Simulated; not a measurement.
Species: No65+. Configuration: [Kr] 4d1. Calculated with a radial shooting solver on a logarithmic mesh with Libxc functionals: non-relativistic Kohn-Sham, LDA (Slater exchange, Perdew-Wang correlation), spin-unpolarised, spherical densities, point nucleus; relativity is left out, which matters for an element this heavy.

Normalised radial functions P(r) = r R(r), r in bohr:

| r | 3s |
|---|---|
| 0.001005 | 0.3100 |
| 0.001277 | 0.3829 |
| 0.001624 | 0.4691 |
| 0.002048 | 0.5652 |
| 0.002603 | 0.6761 |
| 0.003309 | 0.7941 |
| 0.004207 | 0.9102 |
| 0.005305 | 1.0059 |
| 0.006744 | 1.0648 |
| 0.008573 | 1.0503 |
| 0.0109 | 0.9222 |
| 0.01374 | 0.6524 |
| 0.01747 | 0.1989 |
| 0.02221 | -0.4131 |
| 0.02824 | -1.0872 |
| 0.03561 | -1.6130 |
| 0.04527 | -1.7581 |
| 0.05755 | -1.2495 |
| 0.07316 | -0.0501 |
| 0.09226 | 1.4409 |
| 0.1173 | 2.6677 |
| 0.1491 | 2.9674 |
| 0.1895 | 2.2932 |
| 0.239 | 1.2651 |
| 0.3039 | 0.4560 |
| 0.3863 | 0.1003 |
| 0.4911 | 0.0120 |
| 0.6193 | 0.0007 |
| 0.7873 | 0.0000 |

3s: eigenvalue -9483.5 eV, 2 radial nodes at r = 0.0190, 0.0738 bohr, <r> = 0.150 bohr, 90 % of the charge inside 0.217 bohr.

Timing: the run behind this took 0.06 s of wall time on one thread (processor not recorded).
